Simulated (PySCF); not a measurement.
Isomers of C3H7BO2.

All values: PBE0/IGLO-III (PySCF) at PBE0-D3(BJ)/def2-SVP geometries, gas phase, one conformer each.

Question: Rank by the highest Hirshfeld charge on any atom, highest value first.
A. `[BH2:1][CH:2]1[O:3][CH2:4][CH2:5][O:6]1` with H–B1–C2–O3 30° and -159°, B1–C2–O3–C4 169°, C2–O3–C4–C5 -19°, O3–C4–C5–O6 -3°, C4–C5–O6–C2 25°
B. `[BH:1]1[O:2][CH2:3][CH2:4][CH2:5][O:6]1` with O6–B1–O2–C3 0°, B1–O2–C3–C4 -27°, O2–C3–C4–C5 52°, C3–C4–C5–O6 -52°
C. `[CH2:1]=[CH:2][CH2:3][B:4]([OH:5])[OH:6]` with C1–C2–C3–B4 -110°, C2–C3–B4–O5 -70°, C3–B4–O5–H 177°, C3–B4–O6–H -178°

Answer: C (+0.257 e), B (+0.209 e), A (+0.160 e).

Question: Rank by LUMO energy, highest first.
A. `[CH2:1]=[CH:2][CH2:3][B:4]([OH:5])[OH:6]` with C1–C2–C3–B4 -110°, C2–C3–B4–O5 -70°, C3–B4–O5–H 177°, C3–B4–O6–H -178°
B. `[BH:1]1[O:2][CH2:3][CH2:4][CH2:5][O:6]1` with O6–B1–O2–C3 0°, B1–O2–C3–C4 -27°, O2–C3–C4–C5 52°, C3–C4–C5–O6 -52°
C. `[BH2:1][CH:2]1[O:3][CH2:4][CH2:5][O:6]1` with H–B1–C2–O3 30° and -159°, B1–C2–O3–C4 169°, C2–O3–C4–C5 -19°, O3–C4–C5–O6 -3°, C4–C5–O6–C2 25°
D. `CB1OCCO1`

Answer: D (0.66 eV), B (0.47 eV), A (-0.23 eV), C (-1.66 eV).

Question: Rank by the highest IAO charge on any atom, lowest value first.
A. `[CH2:1]=[CH:2][CH2:3][B:4]([OH:5])[OH:6]` with C1–C2–C3–B4 -110°, C2–C3–B4–O5 -70°, C3–B4–O5–H 177°, C3–B4–O6–H -178°
B. `[BH:1]1[O:2][CH2:3][CH2:4][CH2:5][O:6]1` with O6–B1–O2–C3 0°, B1–O2–C3–C4 -27°, O2–C3–C4–C5 52°, C3–C4–C5–O6 -52°
C. `[BH2:1][CH:2]1[O:3][CH2:4][CH2:5][O:6]1` with H–B1–C2–O3 30° and -159°, B1–C2–O3–C4 169°, C2–O3–C4–C5 -19°, O3–C4–C5–O6 -3°, C4–C5–O6–C2 25°
D. `CB1OCCO1`

Answer: C (+0.155 e), B (+0.364 e), D (+0.517 e), A (+0.545 e).

All values together:

```json
{"SMILES": "CB1OCCO1", "μ (D)": "1.56", "HOMO (eV)": "-7.88", "LUMO (eV)": "0.66", "lowest IAO charge (e)": "-0.606 (C)", "highest IAO charge (e)": "+0.517 (B)", "lowest Hirshfeld charge (e)": "-0.199 (C)", "highest Hirshfeld charge (e)": "+0.248 (B)"}
{"SMILES": "C[C@@H]1COBO1", "μ (D)": "2.35", "HOMO (eV)": "-8.06", "LUMO (eV)": "0.50", "lowest IAO charge (e)": "-0.433 (C)", "highest IAO charge (e)": "+0.374 (B)", "lowest Hirshfeld charge (e)": "-0.191 (O)", "highest Hirshfeld charge (e)": "+0.213 (B)"}
{"SMILES": "B1OCCCO1", "μ (D)": "2.97", "HOMO (eV)": "-8.32", "LUMO (eV)": "0.47", "lowest IAO charge (e)": "-0.412 (O)", "highest IAO charge (e)": "+0.364 (B)", "lowest Hirshfeld charge (e)": "-0.186 (O)", "highest Hirshfeld charge (e)": "+0.209 (B)"}
{"SMILES": "C=CCB(O)O", "μ (D)": "2.69", "HOMO (eV)": "-6.99", "LUMO (eV)": "-0.23", "lowest IAO charge (e)": "-0.567 (O)", "highest IAO charge (e)": "+0.545 (B)", "lowest Hirshfeld charge (e)": "-0.256 (O)", "highest Hirshfeld charge (e)": "+0.257 (B)"}
{"SMILES": "BC1OCCO1", "μ (D)": "1.71", "HOMO (eV)": "-7.49", "LUMO (eV)": "-1.66", "lowest IAO charge (e)": "-0.396 (O)", "highest IAO charge (e)": "+0.155 (H)", "lowest Hirshfeld charge (e)": "-0.151 (O)", "highest Hirshfeld charge (e)": "+0.160 (B)"}
```

Conformers: `[BH:1]1[O:2][CH2:3][CH2:4][CH2:5][O:6]1` with O6–B1–O2–C3 0°, B1–O2–C3–C4 -27°, O2–C3–C4–C5 52°, C3–C4–C5–O6 -52°; `[CH2:1]=[CH:2][CH2:3][B:4]([OH:5])[OH:6]` with C1–C2–C3–B4 -110°, C2–C3–B4–O5 -70°, C3–B4–O5–H 177°, C3–B4–O6–H -178°; `[BH2:1][CH:2]1[O:3][CH2:4][CH2:5][O:6]1` with H–B1–C2–O3 30° and -159°, B1–C2–O3–C4 169°, C2–O3–C4–C5 -19°, O3–C4–C5–O6 -3°, C4–C5–O6–C2 25°.

Cost: 5 timed runs behind this (PBE0/IGLO-III NMR shielding; inputs of 13 atoms) needed 24 to 66 s of wall time each (median 36 s), on one thread of various Arm Neoverse processors (where recorded). Some hosts were shared with other jobs, which can slow a run.
